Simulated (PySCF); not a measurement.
# Gd(CN)3 at several levels of theory

Computed with PySCF 2.14.0 (density fitting, no spin-orbit coupling) at the geometry relaxed with PBE0:

```xyz
7
Gd(CN)3 (singlet in the valence; each metal's 4f electrons, 7 of them, lie in its core potential, out of spins and levels)
Gd    0.0000    0.0000    0.0000
C     2.3711    0.0000    0.0000
N     3.5378    0.0000    0.0000
C    -1.1856    2.0535    0.0000
N    -1.7689    3.0638    0.0000
C    -1.1856   -2.0535    0.0000
N    -1.7689   -3.0638    0.0000
```

```csv
level,basis,state,HOMO (eV),gap (eV),charge on Gd1 (e),population of f-type functions on Gd1 (polarisation alone where 4f lies in the core),dipole about the centre of mass (D),largest force component (eV/Å)
PBE0,"Gd lcecp-1-SVP with ECP53, C def2-SVP, N def2-SVP",singlet,-9.81,6.05,1.44,0.04,0.00,0.01
BLYP,the same,singlet,-7.96,3.49,1.17,0.03,0.00,1.63
PBE0,"Gd lcecp-1-TZVP with ECP53, C def2-TZVP, N def2-TZVP",singlet,-9.90,6.07,1.76,0.03,0.00,0.93
```

In the lcecp rows the 4f levels are missing from HOMO and gap, and the state counts the valence alone.

Charges are Mulliken's, which hang on the basis. The relaxation used the grid (50, 194), these runs (75, 302) or, all-electron (x2c bases, spin-free X2C Hamiltonian), (99, 590).

Q: A further run in the first row's basis gives HOMO (eV) -9.50, gap (eV) 5.41, charge on Gd1 (e) 1.34, population of f-type functions on Gd1 (polarisation alone where 4f lies in the core) 0.03, dipole about the centre of mass (D) 0.00, largest force component (eV/Å) 0.21. Which level was it?
A. revPBE
B. HF
C. B3LYP

A: C. The others give HOMO -12.96 eV (HF); -8.03 eV (revPBE).

In the first row's basis the gap widens with exact exchange: 3.5 to 3.7 eV for BLYP, revPBE (none); 5.4 to 6.1 eV for B3LYP, PBE0 (a fixed share); 11.8 eV for Hartree–Fock (rising or full at long range).

A frequency check found unstable modes (1, the lowest at -20 cm⁻¹), so the relaxed geometry is a saddle point, or these are noise. An lcecp potential fixes the number of 4f electrons, so in runs with it no electron can move into or out of that shell.

Cost: 5 timed runs behind this (inputs of 7 atoms) needed 5.7 to 32 s of wall time each (median 14 s), on 2 threads of AMD EPYC 7R43 (Zen 3). The hosts were shared with other jobs, which can slow a run.
